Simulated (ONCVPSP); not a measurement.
## uranium: ONCV pseudisation with LDA (Perdew-Wang 92), scalar-relativistic reference atom.

* Element: U (Z = 92)
* Generator: ONCVPSP 4.0.1
* Type: optimised norm-conserving Vanderbilt (ONCV)
* Functional: LDA (Perdew-Wang 92)
* Relativity: scalar-relativistic
* Frozen core: [Xe] 4f14 5d10
* Valence charge: 14
* Reference configuration: 5f3 6s2 6p6 6d1 7s1 (charge +1)
* Partial waves: 6s+7s: rc 1.85 bohr, ncon 4, nbas 7, qcut 7.6 1/bohr, 2 projectors; 6p: rc 2.75 bohr, ncon 5, nbas 9, qcut 5.2 1/bohr, 2 projectors, debl 0.7 Ha; 6d: rc 3.10 bohr, ncon 5, nbas 10, qcut 3.6 1/bohr, 1 projector; 5f: rc 1.90 bohr, ncon 5, nbas 10, qcut 9.2 1/bohr, 2 projectors, debl 3.5 Ha
* Local potential: polynomial inside 1.35 bohr (lpopt 5, dvloc0 0 Ha)
* Core correction: polynomial model core, fcfact 0.45

All-electron outer shells of the reference configuration (LDA (PZ), scalar-relativistic, ld1.x):

```tsv
shell	level (eV)	outermost node (bohr)	outermost maximum (bohr)
5d	-105.13	0.43	0.80
6s	-54.23	0.78	1.35
6p	-29.50	0.89	1.61
5f	-9.59	0.44	1.07
7s	-9.57	1.74	3.33
6d	-8.10	1.07	2.35
```

Problem. Does this generation succeed?

Solution. No. ONCVPSP 4.0.1 stopped with "ERROR pspot: first pseudo wave function has node, program will stop": the optimised pseudo-wave of the first projector has a node, so the radial equation cannot be inverted for a potential. It happened in the s channel.

Cost: the ONCVPSP run behind this lasted 0.22 s of wall time on one thread (processor not recorded).
